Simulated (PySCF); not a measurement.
Ga2(mu-F)2(F)4 (F6Ga2), SMILES [F][Ga]([F])[F].[F][Ga]([F])[F] (of the two monomers; the molecule is their bridged dimer), neutral, multiplicity 1.

Geometry optimised at B3LYP-D3(BJ)/def2-SVP. The isomer is the one that the SMILES or the coordinates give; other isomers of the formula were not compared.

Two levels are set side by side: PBE/def2-TZVP (PySCF) and CAM-B3LYP/def2-TZVP (PySCF). Same geometry, gas phase. Differences are taken from unrounded values.

| quantity | CAM-B3LYP | PBE | PBE minus CAM-B3LYP |
|---|---|---|---|
| orbital gap (eV) | 11.79 | 6.14 | -5.65 |
| highest occupied level (eV) | -13.50 | -9.78 | 3.71 |
| lowest empty level (eV) | -1.71 | -3.64 | -1.94 |

Without exact exchange PBE keeps part of each electron's self-repulsion, which lifts occupied levels and narrows the gap. Differences between two approximate levels are no errors against the true value.

Rough cost on one machine, each run with all the roots and properties that it gave: CAM-B3LYP against PBE within a factor of 2.
